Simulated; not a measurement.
Two structures of CH$_{9}$NOSi, singlet, reached by relaxing down either side of one saddle point (PBE0-D4/def2-TZVP). Energies are electronic, without zero-point energy. Program: an electronic-structure code. Basis: def2-TZVPP and def2-QZVPP. Cores are frozen in the correlated methods. Extrapolation: Hartree–Fock as exp(−7.88 √X), correlation as X^−2.97. First:

```
13
angstrom
Si -0.6447 -1.2074 0.3046
N 1.0472 -1.4155 0.3553
O -1.2376 -0.3271 -0.9528
C -0.9137 1.0260 -1.1526
H -0.9903 -0.5229 1.5801
H -1.3066 -2.5192 0.1379
H 1.5725 1.7396 1.0467
H 1.7699 1.8164 1.7627
H 1.6485 -0.7989 0.8733
H 1.5538 -1.9804 -0.3046
H 0.1438 1.1504 -1.4140
H -1.5190 1.4095 -1.9761
H -1.1239 1.6296 -0.2605
```

Second:

| atom | x (Å) | y (Å) | z (Å) |
| --- | --- | --- | --- |
| Si1 | -0.1296 | -0.3443 | -0.1801 |
| N2 | 1.7454 | -1.4528 | 1.2766 |
| O3 | -1.3386 | 0.2865 | -1.1354 |
| C4 | -1.6186 | 1.6589 | -1.1250 |
| H5 | -0.4938 | -0.0080 | 1.2243 |
| H6 | -0.2022 | -1.7814 | -0.5178 |
| H7 | 2.2257 | -0.7567 | 1.8336 |
| H8 | 1.1262 | 0.3387 | -0.5974 |
| H9 | 1.3624 | -2.1434 | 1.9108 |
| H10 | 2.4371 | -1.9156 | 0.6994 |
| H11 | -0.7519 | 2.2550 | -1.4424 |
| H12 | -2.4394 | 1.8571 | -1.8186 |
| H13 | -1.9228 | 2.0061 | -0.1279 |

Task: Which bonds change from the first to the second?

Result: CH₇NOSi ([CH3][O][SiH2][NH2]) + H₂ → CH₆OSi ([CH3][O][SiH3]) + NH₃; bonds formed: Si1–H8, N2–H7; bonds broken: Si1–N2, H7–H8.

Task: Give the saddle point's structure and its height above each. (An estimate is asked for; the value comes from the calculation.)

Result: Computed: 51.82 kcal/mol above the first and 43.66 kcal/mol above the second (CCSD(T) at an estimated basis limit (MP2 extrapolated from triple and quadruple zeta, plus CCSD(T) − MP2 in triple zeta)).
Si1  (-0.351, -0.661, 0.572)
N2  (1.457, -1.170, 0.566)
O3  (-1.017, 0.018, -0.766)
C4  (-1.034, 1.363, -1.176)
H5  (-0.718, -0.329, 1.972)
H6  (-0.942, -2.024, 0.371)
H7  (1.457, 0.027, 0.749)
H8  (0.710, 0.883, 0.716)
H9  (1.762, -1.875, 1.231)
H10  (1.817, -1.389, -0.356)
H11  (-0.147, 1.902, -0.829)
H12  (-1.072, 1.388, -2.267)
H13  (-1.922, 1.868, -0.785)
(Å)

The T1 diagnostic stays at or below 0.012.

Labels in which every atom is bracketed show which atoms are joined, not bond orders.

For scale, one of the runs: CCSD(T)/def2-TZVPP, 261 basis functions, launched by `dft run in.yaml --threads 4 --pin off --events-out ev --progress --plain --max-ram 9574MiB`. The run took 2.2 min on 4 CPU threads of an Arm Neoverse V1 (shared host), with 6.2 GiB of host memory at its peak.
